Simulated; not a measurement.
Values are calculated unless marked as measured or tabulated.
All-electron atom: the einsteinium ion Es3+ in [Hg] 5f10 6p5.5 6d0.5 (fractional occupations, a model configuration). Code: a radial shooting solver on a logarithmic mesh with Libxc functionals. Model: Dirac Kohn-Sham, PW91, spin-unpolarised, spherical densities, finite nucleus; open shells fill j = l - 1/2 first; Fermi nuclear charge, rms radius 5.85 fm (estimated from 0.836 A^(1/3) + 0.57 fm).

Normalised radial functions P(r) = r R(r) (large component), r in bohr:

r           6s1/2    6p3/2    5f7/2
0.001292   0.1004   0.0026   0.0000
0.001766   0.1169   0.0045   0.0000
0.002412   0.1325   0.0078   0.0000
0.003295   0.1444   0.0134   0.0000
0.004502   0.1480   0.0225   0.0000
0.006151   0.1369   0.0370   0.0000
0.008403   0.1036   0.0587   0.0001
0.01148    0.0417   0.0890   0.0003
0.01556   -0.0452   0.1251   0.0009
0.02125   -0.1449   0.1605   0.0028
0.02904   -0.2131   0.1745   0.0080
0.03967   -0.1872   0.1367   0.0215
0.05419   -0.0265   0.0234   0.0539
0.07404    0.2059  -0.1397   0.1220
0.1011     0.3007  -0.2382   0.2419
0.1382     0.0626  -0.1243   0.4029
0.1888    -0.3371   0.1760   0.5279
0.2579    -0.3419   0.3289   0.4721
0.3523     0.2255   0.0328   0.1251
0.4813     0.6039  -0.4209  -0.4281
0.6576     0.0813  -0.3679  -0.8955
0.8983    -0.7999   0.2698  -1.0214
1.227     -1.0701   0.8406  -0.8331
1.677     -0.6937   0.8774  -0.5276
2.291     -0.2506   0.5294  -0.2609
3.129     -0.0474   0.1897  -0.0955
4.275     -0.0040   0.0373  -0.0236
5.84      -0.0001   0.0031  -0.0030
7.979     0.0000   0.0001  -0.0002

6s1/2: eigenvalue -87.441 eV, 5 radial nodes at r = 0.0134, 0.0562, 0.145, 0.317, 0.676 bohr, <r> = 1.26 bohr, 90 % of the charge inside 1.79 bohr. 6p3/2: eigenvalue -49.661 eV, 4 radial nodes at r = 0.0568, 0.159, 0.360, 0.800 bohr, <r> = 1.64 bohr, 90 % of the charge inside 2.35 bohr. 5f7/2: eigenvalue -33.734 eV, 1 radial node at r = 0.380 bohr, <r> = 1.11 bohr, 90 % of the charge inside 1.76 bohr.

Run time: the run behind this took 0.25 s (wall time) on one thread (processor not recorded).
